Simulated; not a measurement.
Results of a calculation; reference values are marked as such.
The curium ion Cm7+, configuration [Hg] 5f5 6p4. Code: a radial shooting solver on a logarithmic mesh with Libxc functionals. Model: Dirac Kohn-Sham, relativistic LDA (MacDonald-Vosko exchange, VWN5 correlation), spin-unpolarised, spherical densities, finite nucleus; open shells fill j = l - 1/2 first; Fermi nuclear charge, rms radius 5.8153 fm.

Normalised radial functions P(r) = r R(r) (large component), r in bohr:

```
   r/bohr * 6p3/2, o 5f7/2, + 6d3/2 (the largest magnitude, 1.04, reaches the edge; | marks zero, & curves that meet)
 0.001464                             &
 0.001705                             &
 0.001969                             &
 0.002292                             &
 0.002647                             &
 0.003081                             &
 0.003558                             &
 0.004143                             &*
 0.004784                             &*
  0.00557                             &*
 0.006432                             &*
 0.007488                             &*
 0.008648                             & *
  0.01007                             & *
  0.01163                             & *
  0.01354                             &  *
  0.01563                             o+ *
   0.0182                             o+  *
  0.02102                             o+  *
  0.02447                             o+   *
  0.02826                             o +  *
   0.0329                             o +  *
  0.03799                             o  +*
  0.04423                             |o *+
  0.05108                             |o* +
  0.05946                             * o  +
  0.06867                           * | o   +
  0.07994                        *    |  o  +
  0.09233                       *     |    &
   0.1075                      *      |   +  o
   0.1241                       *     | +     o
   0.1445                         *   +          o
   0.1669                          +  *           o
   0.1943                       +     |    *        o
   0.2244                     +       |       *     o
   0.2612                     +       |         *  o
   0.3017                       +     |       * o
   0.3512                           + |  *  o
   0.4056                          *  o +
   0.4722                   * o       |       +
   0.5453               &             |          +
   0.6348        o       *            |           +
   0.7331    o                *       |         +
   0.8535  o                          |*  +
   0.9857  o                       +  |          *
    1.147     o            +          |                   *
    1.325        o   +                |                       *
    1.543       +     o               |                        *
    1.782      +          o           |                     *
    2.074         +           o       |               *
    2.395             +          o    |          *
    2.789                  +        o |     *
    3.221                       +    o|  *
    3.749                          +  o*
     4.33                            +&
    5.041                             &
    5.822                             &
```

6p3/2: eigenvalue -101.65 eV, 4 radial nodes at r = 0.0592, 0.166, 0.377, 0.837 bohr, <r> = 1.55 bohr, 90 % of the charge inside 2.19 bohr. 5f7/2 (empty): eigenvalue -92.122 eV, 1 radial node at r = 0.403 bohr, <r> = 1.08 bohr, 90 % of the charge inside 1.65 bohr. 6d3/2 (empty): eigenvalue -72.177 eV, 3 radial nodes at r = 0.143, 0.378, 0.932 bohr, <r> = 1.86 bohr, 90 % of the charge inside 2.64 bohr.

The run behind this took 0.2 s (wall time) on one thread (processor not recorded).
